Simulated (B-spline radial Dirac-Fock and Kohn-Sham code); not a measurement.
# Auger decay of the M1 hole in Hs⁷⁺

System: hassium as Hs⁷⁺, 1s2 2s2 2p6 3s2 3p6 3d10 4s2 4p6 4d10 4f14 5s2 5p6 5d10 5f14 6s2 6p6 6d1 (predicted ground configuration).

Level of theory: one-electron (LDA, Dirac) transition rates at Dirac-Fock energies; a radial finite-basis atomic code. Kinetic energies are configuration averages from the vacuum level; the two-hole energies are estimated from single-hole states.

| transition | kinetic energy (eV) | width (meV) | share (%) |
| --- | --- | --- | --- |
| M1-M3N2 | 28.71 | 1000 | 4.8 |
| M1-M4N1 | 540.1 | 583 | 2.8 |
| M1-M3N3 | 634.6 | 370 | 1.8 |
| M1-M5N1 | 913.4 | 760 | 3.6 |
| M1-M3N5 | 1095.3 | 624 | 3.0 |
| M1-M3N6 | 1568.2 | 4120 | 19.8 |
| M1-M3N7 | 1598.6 | 4740 | 22.7 |
| M1-M3O6 | 2425.3 | 519 | 2.5 |
| M1-M3O7 | 2430.3 | 585 | 2.8 |
| M1-M5N7 | 2717.8 | 384 | 1.8 |

Coster-Kronig rates are the weakest part of this model and often come out 1.5 to 2.5 times too large. The listed channels hold 66 % of the non-radiative rate. Summed by principal shells, of 20.8 eV in all: MMN 72.2 %, MMO 15.7 %, MNN 6.8 %, MNO 2.5 %, MMP 2.2 %, MNP 0.3 %.

Values without a named source are computed, but for edge energies of neutral atoms, which are taken from tables.
